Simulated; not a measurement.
Species: the rutherfordium ion Rf+. Configuration: [Rn] 5f14 6d1 7s2 (the NIST ground configuration).

All-electron calculation, Dirac Kohn-Sham, PBE, spin-unpolarised, spherical densities, finite nucleus; open shells are shared between the two j in proportion to 2j + 1; Fermi nuclear charge, rms radius 5.95 fm. Program: a radial shooting solver on a logarithmic mesh with Libxc functionals.

Energy parts (hartree):
| part | energy |
|---|---|
| total | -38712.7745 |
| kinetic | 51354.7794 |
| electron-nucleus | -103582.2369 |
| Hartree | 14120.1468 |
| exchange-correlation | -605.4639 |

Orbitals (lengths in bohr, moments of r in powers of bohr; <r^-3> diverges for s and p1/2):
\begin{tabular}{lrrrrrrr}
orbital & occ. & eigenvalue (hartree) & <r^2> & <r^4> & <1/r> & <r^-3> & small-component weight \\ \hline
1s1/2 & 2 & -5774.395 & 0.0001814 & 9.894e-08 & 155.8 & - & 1.71e-01 \\
2s1/2 & 2 & -1133.097 & 0.002613 & 0.00001250 & 40.68 & - & 4.13e-02 \\
2p1/2 & 2 & -1099.679 & 0.001736 & 6.793e-06 & 40.87 & - & 4.17e-02 \\
2p3/2 & 4 & -835.3932 & 0.002888 & 0.00001646 & 26.31 & 55710 & 3.32e-02 \\
3s1/2 & 2 & -297.0169 & 0.01705 & 0.0004451 & 14.53 & - & 1.44e-02 \\
3p1/2 & 2 & -281.1578 & 0.01506 & 0.0003663 & 14.48 & - & 1.44e-02 \\
3p3/2 & 4 & -218.3518 & 0.02105 & 0.0006947 & 10.61 & 14610 & 1.19e-02 \\
3d3/2 & 4 & -193.4730 & 0.01555 & 0.0004255 & 10.51 & 2631 & 1.18e-02 \\
3d5/2 & 6 & -181.8060 & 0.01710 & 0.0005051 & 9.848 & 1864 & 1.12e-02 \\
4s1/2 & 2 & -81.13272 & 0.07726 & 0.008539 & 6.222 & - & 5.48e-03 \\
4p1/2 & 2 & -73.60506 & 0.07571 & 0.008391 & 6.125 & - & 5.40e-03 \\
4p3/2 & 4 & -56.25875 & 0.1007 & 0.01468 & 4.803 & 4122 & 4.42e-03 \\
4d3/2 & 4 & -44.44136 & 0.09710 & 0.01438 & 4.632 & 715.5 & 4.20e-03 \\
4d5/2 & 6 & -41.43983 & 0.1045 & 0.01659 & 4.396 & 490.6 & 3.98e-03 \\
4f5/2 & 6 & -25.87265 & 0.09257 & 0.01469 & 4.168 & 129.6 & 3.63e-03 \\
4f7/2 & 8 & -25.01982 & 0.09593 & 0.01572 & 4.080 & 119.1 & 3.54e-03 \\
5s1/2 & 2 & -19.42612 & 0.3097 & 0.1337 & 2.844 & - & 1.96e-03 \\
5p1/2 & 2 & -16.22577 & 0.3268 & 0.1513 & 2.735 & - & 1.86e-03 \\
5p3/2 & 4 & -11.57971 & 0.4350 & 0.2687 & 2.222 & 1095 & 1.47e-03 \\
5d3/2 & 4 & -6.90660 & 0.5146 & 0.3954 & 2.006 & 165.7 & 1.24e-03 \\
5d5/2 & 6 & -6.22810 & 0.5577 & 0.4657 & 1.909 & 111.0 & 1.16e-03 \\
5f5/2 & 6 & -0.99942 & 1.035 & 2.134 & 1.428 & 17.53 & 6.92e-04 \\
5f7/2 & 8 & -0.88968 & 1.107 & 2.496 & 1.384 & 15.58 & 6.57e-04 \\
6s1/2 & 2 & -3.12197 & 1.462 & 3.073 & 1.191 & - & 4.91e-04 \\
6p1/2 & 2 & -2.12432 & 1.782 & 4.725 & 1.069 & - & 4.03e-04 \\
6p3/2 & 4 & -1.36995 & 2.643 & 10.61 & 0.8451 & 162.7 & 2.69e-04 \\
6d3/2 & 0.4 & -0.37048 & 6.512 & 77.21 & 0.5458 & 10.56 & 1.08e-04 \\
6d5/2 & 0.6 & -0.32970 & 7.536 & 103.6 & 0.5054 & 6.409 & 9.23e-05 \\
7s1/2 & 2 & -0.45803 & 10.34 & 160.0 & 0.4148 & - & 6.55e-05 \\
7p1/2 & 0 & -0.28547 & 15.72 & 379.4 & 0.3342 & - & 4.19e-05 \\
7p3/2 & 0 & -0.21932 & 22.53 & 765.7 & 0.2766 & 15.06 & 3.02e-05 \\
\end{tabular}

The highest occupied level is 6d5/2 at -8.972 eV. The electron density at the nucleus is 1.719e+07 e/bohr^3. The density falls to 0.001 e/bohr^3 at r = 4.57 bohr. Summed over all electrons, <r^2> = 71.74 bohr^2, which gives a Langevin (diamagnetic) susceptibility term of -56.8 x 10^-6 cm^3/mol.

The run behind this took 0.19 s of wall time on one thread (processor not recorded).
